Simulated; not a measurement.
Species: Tc3+. Configuration: [Kr] 4d4. Method: scalar-relativistic Kohn-Sham, TASK exchange with Perdew-Wang LDA correlation, spin-polarised, spherical densities, finite nucleus; open shells are filled with parallel spins first (spin-orbit coupling, left out, can overturn this in heavy ions); meta-GGA in the generalised Kohn-Sham scheme; Fermi nuclear charge, rms radius 4.4112 fm; computed with a radial shooting solver on a logarithmic mesh with Libxc functionals.

Local quantities along the radius. ELF = 1/(1 + alpha^2) is the electron localisation function; alpha = (tau - tau_W)/tau_unif compares the Pauli kinetic energy density with that of the uniform gas (summed over spins); r v_xc is r times the local exchange-correlation potential of spin up (hartree bohr, multiplicative part alone); 4 pi r^2 rho is in e/bohr; s = |grad rho|/(2 (3 pi^2)^(1/3) rho^(4/3)) is the reduced gradient. tau is taken from the large components.

r (bohr)	ELF	alpha	r v_xc	4 pi r^2 rho	s
0.00154	1.000	0.02178	-0.1992	1.956	0.6081
0.002037	1.000	0.02223	-0.2117	3.189	0.5571
0.002696	0.999	0.02336	-0.2310	5.128	0.5220
0.003595	0.999	0.02548	-0.2581	8.199	0.4997
0.004757	0.999	0.02893	-0.2913	12.62	0.4898
0.006294	0.999	0.03461	-0.3299	18.82	0.4911
0.008328	0.998	0.04420	-0.3706	26.91	0.5039
0.01102	0.996	0.06133	-0.4076	36.38	0.5299
0.01458	0.991	0.09448	-0.4387	45.79	0.5714
0.01929	0.973	0.1653	-0.5007	52.64	0.6302
0.02573	0.897	0.3384	-0.6944	54.37	0.7017
0.03404	0.650	0.7338	-0.7373	50.75	0.7386
0.04504	0.355	1.349	-0.6238	46.53	0.6311
0.0596	0.343	1.383	-0.7780	49.06	0.3836
0.07885	0.593	0.8292	-0.9411	59.82	0.2868
0.1043	0.764	0.5563	-1.062	67.74	0.3792
0.138	0.676	0.6916	-1.185	60.33	0.5309
0.1841	0.333	1.414	-1.019	45.36	0.5142
0.2436	0.386	1.262	-1.232	44.89	0.2338
0.3223	0.715	0.6316	-1.432	52.31	0.2765
0.4265	0.759	0.5628	-1.532	42.67	0.5205
0.5643	0.407	1.207	-1.140	21.62	0.7995
0.7467	0.212	1.925	-1.165	12.41	0.4468
0.9879	0.700	0.6548	-1.425	12.72	0.3387
1.318	0.766	0.5528	-1.529	9.516	0.6455
1.743	0.545	0.9134	-1.432	4.193	1.129
2.307	0.199	2.007	-0.6076	1.114	2.100
3.052	0.029	5.832	0.07376	0.1727	4.507
4.038	0.002	24.48	-0.1496	0.01428	11.97
5.343	0.000	195.1	-0.08513	0.0004644	45.55

On this mesh the ELF has minima near r = 0.052, 0.21, 0.65 bohr, which separate the shells, and maxima near 0.10 (0.76), 0.37 (0.77), 1.1 (0.78).

Time and hardware: the run behind this needed 0.3 s on one thread (processor not recorded).
